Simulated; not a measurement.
The numbers below are computed, except where a source is named.
Species: the thorium ion Th+. Configuration: [Rn] 5f1 7s2 (not the ground configuration). Level of theory: scalar-relativistic Kohn-Sham, PBEsol, spin-unpolarised, spherical densities, finite nucleus; Fermi nuclear charge, rms radius 5.7848 fm (a radial shooting solver on a logarithmic mesh with Libxc functionals).

Local quantities along the radius. ELF = 1/(1 + alpha^2) is the electron localisation function; alpha = (tau - tau_W)/tau_unif compares the Pauli kinetic energy density with that of the uniform gas. tau is taken from the large components.

```
   r/bohr * ELF (the largest magnitude, 0.999, reaches the edge; | marks zero)
 0.001701 |                                                      *
 0.001981 |                                                      *
 0.002324 |                                                      *
 0.002728 |                                                      *
 0.003201 |                                                      *
 0.003756 |                                                      *
 0.004373 |                                                      *
 0.005132 |                                                      *
 0.006022 |                                                     *
 0.007067 |                                                     *
 0.008228 |                                                   *
 0.009655 |                                                *
  0.01133 |                                          *
   0.0133 |                                 *
   0.0156 |                        *
  0.01816 |                   *
  0.02132 |                  *
  0.02502 |                      *
  0.02936 |                             *
  0.03445 |                                    *
   0.0401 |                                        *
  0.04706 |                                       *
  0.05523 |                                 *
  0.06481 |                        *
  0.07606 |                  *
  0.08854 |                     *
   0.1039 |                              *
   0.1219 |                                     *
   0.1431 |                                     *
   0.1679 |                           *
   0.1955 |                 *
   0.2294 |                  *
   0.2692 |                              *
   0.3159 |                                      *
   0.3707 |                                     *
   0.4316 |                            *
   0.5065 |                  *
   0.5944 |                   *
   0.6975 |                              *
   0.8185 |                                   *
   0.9529 |                              *
    1.118 |                     *
    1.312 |                    *
     1.54 |                           *
    1.793 |                                *
    2.104 |                             *
    2.469 |                  *
    2.897 |           *
      3.4 |              *
    3.958 |                          *
    4.645 |                                         *
    5.451 |                                                *
    6.396 |                                                 *
    7.506 |                                            *
    8.738 |                          *
    10.25 |   *
```

On this mesh the ELF has minima near r = 0.021, 0.076, 0.20, 0.51, 1.3, 2.9 bohr, which separate the shells, and maxima near 0.040 (0.74), 0.12 (0.69), 0.32 (0.71), 0.82 (0.65), 1.8 (0.61), 6.4 (0.90).

Self-consistent cycle (total energy in hartree, residual of the potential): 1: -26420.65773, 1e+01; 2: -26426.48487, 7e+00; 3: -26426.99852, 1e+00; 4: -26426.70186, 1e-01; 5: -26426.71248, 2e-01; 6: -26426.71472, 5e-02; 7: -26426.71537, 2e-03; 8: -26426.71539, 6e-04; 9: -26426.71539, 2e-05; 10: -26426.71539, 1e-05; 11: -26426.71539, 4e-06; 12: -26426.71539, 5e-07; 13: -26426.71539, 3e-08; 14: -26426.71539, 1e-08.

Time and hardware: the run behind this took 0.23 s on one thread of Arm Neoverse N1. The host was shared with other jobs, which can slow a run.
